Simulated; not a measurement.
Reactions of CH₇BOSi, SMILES `C[SiH2]BO`.

Calculated with an electronic-structure code (gas phase, PBE0-D4/def2-TZVP geometries, no zero-point term in ΔE). CCSD(T)/CBS is the MP2 limit (def2-TZVPP, def2-QZVPP) plus CCSD(T) − MP2 in def2-TZVPP, frozen cores. This one scheme is used for every species. DFT in def2-TZVPP. Elements past krypton have def2 core potentials. For Ge, Se, Sn outer-core shells are correlated without core-valence functions, which leaves a few kJ/mol of doubt a bond. Scalar relativity is left out up to krypton. One conformer a species, not always the lowest.

```json
{"reaction": "`C[SiH2]BO` + HCl → `C[SiH2]BCl` + H₂O", "PBE0-D4 (kJ/mol)": "38", "PBE-D4 (kJ/mol)": "39", "ωB97M-V (kJ/mol)": "43"}
{"reaction": "`C[SiH2]BO` + `CN[SiH3]` → `C[SiH2]N(C)[SiH3]` + `BO`", "PBE0-D4 (kJ/mol)": "-74", "PBE-D4 (kJ/mol)": "-68", "ωB97M-V (kJ/mol)": "-86"}
{"reaction": "`C[SiH2]BO` + `OBF` → `OBOBF` + `C[SiH3]`", "PBE0-D4 (kJ/mol)": "-130", "PBE-D4 (kJ/mol)": "-124", "ωB97M-V (kJ/mol)": "-141"}
{"reaction": "`C[SiH2]BO` + CH₃OH → `CO[SiH2]BO` + CH₄", "PBE0-D4 (kJ/mol)": "-97", "PBE-D4 (kJ/mol)": "-96", "ωB97M-V (kJ/mol)": "-104"}
{"reaction": "`C[SiH2]BO` + `[NH2][Sn][OH]` → `C[O][Sn][NH2]` + `OB[SiH3]`", "PBE0-D4 (kJ/mol)": "92", "PBE-D4 (kJ/mol)": "89", "ωB97M-V (kJ/mol)": "94"}
{"reaction": "`C[SiH2]BO` + `Cl[SiH]1C[SiH2]1` → `C[SiH2]B(O)Cl` + `C1[SiH2][SiH2]1`", "PBE0-D4 (kJ/mol)": "-13", "PBE-D4 (kJ/mol)": "-15", "ωB97M-V (kJ/mol)": "-10"}
{"reaction": "`C[SiH2]BO` → `BO` + `C[SiH]`", "PBE0-D4 (kJ/mol)": "224", "PBE-D4 (kJ/mol)": "218", "ωB97M-V (kJ/mol)": "202"}
{"reaction": "`C[SiH2]BO` + `CC[SeH]` → `CC[Se][SiH2]C` + `BO`", "PBE0-D4 (kJ/mol)": "-86", "PBE-D4 (kJ/mol)": "-81", "ωB97M-V (kJ/mol)": "-90"}
{"reaction": "`C[SiH2]BO` + `O[CH2][GeH3]` → `O[BH][GeH2][CH2]O` + `C[SiH3]`", "PBE0-D4 (kJ/mol)": "-11", "PBE-D4 (kJ/mol)": "-12", "ωB97M-V (kJ/mol)": "-13"}
{"reaction": "`C[SiH2]BO` + `N[SiH3]` → `OBN[SiH3]` + `C[SiH3]`", "PBE0-D4 (kJ/mol)": "-142", "PBE-D4 (kJ/mol)": "-137", "ωB97M-V (kJ/mol)": "-150"}
```

Problem. Give the CCSD(T)/CBS values in the same order. (An estimate is asked.)

Solution. The program gave: 37, -86, -138, -104, 94, -9, 209, -92, -15, -147 kJ/mol.

Largest T1 diagnostic: 0.017, for `C[O][Sn][NH2]`.

Wall times of runs on species here (2 to 16 atoms): PBE-D4/def2-TZVPP single point (26 runs), 0.25 to 6 s each on 2 to 4 threads, plus one NVIDIA H100 GPU for 2 of the runs; wB97M-V/def2-TZVPP single point (26 runs), 0.55 to 17 s each on 2 to 4 threads, plus one NVIDIA H100 GPU for 2 of the runs; PBE0-D4/def2-TZVP relaxation (26 runs), 0.65 to 79 s each on 2 to 4 threads, plus one NVIDIA H100 GPU for 2 of the runs; PBE0-D4/def2-TZVP vibrational analysis (22 runs), 0.8 s to 2.9 min each on 2 to 4 threads, plus one NVIDIA H100 GPU for one of the runs. They ran on various AMD EPYC, Arm Neoverse and Intel Xeon processors (where recorded). Some hosts and some GPUs were shared, and the program was a development build.
